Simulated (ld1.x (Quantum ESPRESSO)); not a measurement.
# iridium (Ir): TM pseudisation with LDA (PZ), scalar-relativistic reference atom.

```
Element                 : Ir (Z = 77)
Generator               : ld1.x (Quantum ESPRESSO) 7.5
Type                    : norm-conserving Troullier–Martins (Kleinman–Bylander form)
Functional              : LDA (PZ)
Relativity              : scalar-relativistic
Frozen core             : [Kr] 4d10 4f14 5s2
Valence charge          : 15
Reference configuration : 5p6 5d7 6s2 6p0
Partial waves           : 6s (bound): rc 2.15 bohr; 5p (bound): rc 1.85 bohr; 5f channel at 0.4 Ry: rc 1.75 bohr; 5d (bound): rc 1.50 bohr
Local potential         : the d channel
Core correction         : none
```

Problem. Does the generator finish with these settings?

Solution. Yes, a potential is produced.

Problem. Estimate the cutoffs (Ry, on a coarse ladder) from which the occupation-weighted sum of valence levels, in a spherical-Bessel basis at the reference potential, stays within 10 and 1 mRy of its value at 400 Ry.

Solution. 40 Ry and 70 Ry.

Problem. What does a ghost test show?

Solution. Ghost state, extra bound levels that the all-electron valence spectrum of the same l lacks: s at -54.0 eV. A true bound ghost makes a file unfit for plane-wave use.

Problem. Tests: 5p6 5d7 6s1 6p0; 5p6 5d7 6s0 6p0; 5p6 5d6 6s0 6p0; 5p6 5d5 6s0 6p0; 5p6 5d7.5 6s1.5 6p0; 5p6 5d8 6s1 6p0; 5p6 5d6 6s2 6p0. Which has the largest error in its energy relative to the reference configuration, and how large is it?

Solution. 5p6 5d5 6s0 6p0, with +68 meV (all-electron minus pseudo) on +102.76 eV.

The calculation behind this took 4 s on one thread (processor not recorded).
